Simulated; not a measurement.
All-electron atom: the tantalum ion Ta4+ in [Kr] 4d10 4f14 5s1 5p6 5d1 6p1 (not the ground configuration). All-electron calculation, Dirac Kohn-Sham, LDA (Slater exchange, Perdew-Wang correlation), spin-unpolarised, spherical densities, finite nucleus; open shells fill j = l - 1/2 first; Fermi nuclear charge, rms radius 5.3507 fm. Program: a radial shooting solver on a logarithmic mesh with Libxc functionals.

Radial electron density D(r) = 4 pi r^2 rho(r):

r (bohr)  D(r) (e/bohr)
0.001074          8.214
0.00125           10.36
0.001455          13.01
0.001694          16.26
0.001972          20.19
0.002296          24.92
0.002652          30.19
0.003087          36.64
0.003594          44.02
0.004183          52.25
0.00487           61.15
0.00567           70.43
0.006548          79.17
0.007623          87.76
0.008874          95.03
0.01033           100.3
0.01203           102.9
0.014             102.7
0.01617           100.2
0.01882           96.18
0.02191           92.50
0.02551           91.31
0.0297            94.46
0.0343            102.0
0.03993           113.5
0.04648           125.1
0.05412           132.2
0.063             131.3
0.07334           122.4
0.0847            111.1
0.09861           103.3
0.1148            104.9
0.1336            114.1
0.1556            121.2
0.1811            116.3
0.2092            98.88
0.2435            76.30
0.2835            62.71
0.33              63.36
0.3842            70.77
0.4437            72.90
0.5165            64.54
0.6013            49.09
0.7               34.02
0.815             23.66
0.9487            17.64
1.096             13.76
1.276             10.01
1.485             6.457
1.729             3.679
2.012             1.978
2.343             1.137
2.706            0.7425
3.15             0.4628
3.667            0.2416
4.269           0.09576
4.97            0.02708
5.786          0.005190
6.682         0.0007221

D(r) has 4 maxima, at r = 0.0128, 0.0572, 0.159, 0.426 bohr, and minima at 0.0249, 0.103, 0.302 bohr, inside which lie 2.02, 11.09, 29.89 electrons.

Timing: the run behind this took 0.18 s on one thread (processor not recorded).
